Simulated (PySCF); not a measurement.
Computed magnetic data of one metal complex (SC-NEVPT2 in the d shell, PySCF, with spin-orbit coupling):

```json
{"T / K": "2", "χT / cm³ K mol⁻¹": "0.075", "μeff / μB": "0.77"}
{"T / K": "5", "χT / cm³ K mol⁻¹": "0.080", "μeff / μB": "0.80"}
{"T / K": "10", "χT / cm³ K mol⁻¹": "0.090", "μeff / μB": "0.85"}
{"T / K": "20", "χT / cm³ K mol⁻¹": "0.109", "μeff / μB": "0.93"}
{"T / K": "30", "χT / cm³ K mol⁻¹": "0.127", "μeff / μB": "1.01"}
{"T / K": "50", "χT / cm³ K mol⁻¹": "0.163", "μeff / μB": "1.14"}
{"T / K": "75", "χT / cm³ K mol⁻¹": "0.210", "μeff / μB": "1.29"}
{"T / K": "100", "χT / cm³ K mol⁻¹": "0.255", "μeff / μB": "1.43"}
{"T / K": "150", "χT / cm³ K mol⁻¹": "0.332", "μeff / μB": "1.63"}
{"T / K": "200", "χT / cm³ K mol⁻¹": "0.387", "μeff / μB": "1.76"}
{"T / K": "250", "χT / cm³ K mol⁻¹": "0.427", "μeff / μB": "1.85"}
{"T / K": "300", "χT / cm³ K mol⁻¹": "0.456", "μeff / μB": "1.91"}
```

Powder magnetisation at 2 K: 0.03 μB at 0.5 T, 0.07 μB at 1 T, 0.13 μB at 2 T, 0.19 μB at 3 T, 0.29 μB at 5 T, 0.35 μB at 7 T.

Which of these complexes, all computed at model or optimised geometries, gave the data?
A. [Ti(NCS)6]3- (d1, octahedral)
B. [Cu(NH3)3]2+ (d9, trigonal planar)
C. [CuCl5]3- (d9, square pyramidal)
D. [CrO4]3- (d1, tetrahedral)

A. [Ti(NCS)6]3- (d1, octahedral) has NEVPT2: 2S+1 = 2, 1.91 μB at 300 K, 0.85 μB at 10 K, 0.35 μB at 7 T. The others: [Cu(NH3)3]2+ (d9, trigonal planar) has NEVPT2: 2S+1 = 2, 2.95 μB at 300 K, 2.82 μB at 10 K, 1.39 μB at 7 T; [CrO4]3- (d1, tetrahedral) has NEVPT2: 2S+1 = 2, 1.72 μB at 300 K, 1.70 μB at 10 K, 0.96 μB at 7 T; [CuCl5]3- (d9, square pyramidal) has NEVPT2: 2S+1 = 2, 2.08 μB at 300 K, 2.01 μB at 10 K, 1.15 μB at 7 T.

The d shell alone is too small an active space for [CrO4]3- (an active orbital has only 0.65 squared overlap with the free ion's shell): its levels, fitted parameters, g values and moments show what this model gives and aren't sound predictions.

On [Ti(NCS)6]3-: 2T2g-like (117 cm⁻¹), 2T2g-like (126 cm⁻¹) lie within 300 cm⁻¹ of 2T2g-like at NEVPT2 level, inside the method's error: they are parts of one split term, whose order is undecided, and g values and low-temperature moments can hang on it. The geometry optimisation stopped short of its thresholds.

Run times: 4 timed runs behind this (inputs of 5 to 19 atoms) needed 4.2 s to 3.5 min of wall time each, on one thread of Arm Neoverse V1 or Arm Neoverse V2. The hosts were shared, so the times are rough.
